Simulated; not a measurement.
Program: an electronic-structure code. Geometries: PBE0-D4/def2-TZVP. ΔE: electronic, gas phase. CBS: MP2 limit from def2 TZ/QZ plus the TZ coupled-cluster correction, frozen cores. DFT in def2-TZVPP. B3LYP here is the variant with VWN-RPA as its local correlation; programs differ in this. For Br, Ge outer-core shells are correlated without core-valence functions, which leaves a few kJ/mol of doubt a bond. Scalar relativity is left out up to krypton. Each species was taken in one conformer, which may not be the lowest.

`B[SiH2]CBr` + `[CH3][GeH2][CH2]S` → `B[SiH2]CS` + `[CH3][GeH2][CH2]Br`  (redistribution)

```
         level  ΔE (kJ/mol)
         B3LYP          1.6
 HF/def2-TZVPP          0.4
 MP2/CBS(def2)          1.9
CCSD/CBS(def2)          1.6
```

Q: What does CCSD(T)/CBS give? (Best estimate.)

A: Computed: +1.9 kJ/mol. The listed levels differ from it by -0.3, -1.5, 0.0, -0.3 kJ/mol.

Largest T1 diagnostic among the species: 0.011.

CCSD(T)/CBS has its own doubt, a few kJ/mol and more with outer-core shells, so smaller differences from it don't rank the levels.

Wall-clock times of runs on species here (10 to 12 atoms): PBE0-D4/def2-TZVPP single point (4 runs), 3.2 to 7.5 s each on 2 to 4 threads; PBE0-D4/def2-TZVP vibrational analysis, 3.8 min on 2 threads. They ran on various AMD EPYC and Arm Neoverse processors. The hosts were shared, so the times are rough. The program was a development build.
